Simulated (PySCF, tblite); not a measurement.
Isomers of C4H6FN2O (doublet state), one GFN2-xTB conformer each. Single-point energies are computed at B3LYP/pcH-1 (PySCF, gas phase, no added dispersion term), electronic only. GFN2-xTB treats the open shell by occupation alone, and not every SCF solution was tested for stability.

```json
{"SMILES": "FCO[C]1CC=NN1", "GFN2-xTB relative energy (kcal/mol)": "5.3"}
{"SMILES": "FCO[C@@H]1[CH]C=NN1", "GFN2-xTB relative energy (kcal/mol)": "0.0"}
```

Conformers: `[F:1][CH2:2][O:3][C:4]1[CH2:5][CH:6]=[N:7][NH:8]1` (doublet state) with F1–C2–O3–C4 -74°, C2–O3–C4–C5 63°; `[F:1][CH2:2][O:3][C@@H:4]1[CH:5][CH:6]=[N:7][NH:8]1` (doublet state) with F1–C2–O3–C4 67°, C2–O3–C4–C5 -163°.

Problem. What does B3LYP/pcH-1 give for the same structures?

Solution. 
```json
{"SMILES": "FCO[C@@H]1[CH]C=NN1", "B3LYP/pcH-1 E (Eh)": "-440.53923", "B3LYP/pcH-1 (kcal/mol)": "0.0", "GFN2-xTB (kcal/mol)": "0.0", "point group": "C1"}
{"SMILES": "FCO[C]1CC=NN1", "B3LYP/pcH-1 E (Eh)": "-440.52075", "B3LYP/pcH-1 (kcal/mol)": "11.6", "GFN2-xTB (kcal/mol)": "5.3", "point group": "C1"}
```

Both levels put the same isomer lowest. 

Problem. What happens when harmonic zero-point energies from GFN2-xTB frequencies are added?

Solution. 
```
             SMILES  ZPE (kcal/mol)  electronic (kcal/mol)  with ZPE (kcal/mol)
FCO[C@@H]1[CH]C=NN1            63.6                    0.0                  0.0
      FCO[C]1CC=NN1            63.1                   11.6                 11.2
```

The zero-point energies span 0.5 kcal/mol. The order is unchanged.

Wall times with 14 atoms in the input: PySCF (2 runs), 53 to 57 s each. They ran on one thread of Arm Neoverse V1 or Arm Neoverse V2. Each time covers all that its run computed. The hosts were shared with other jobs.
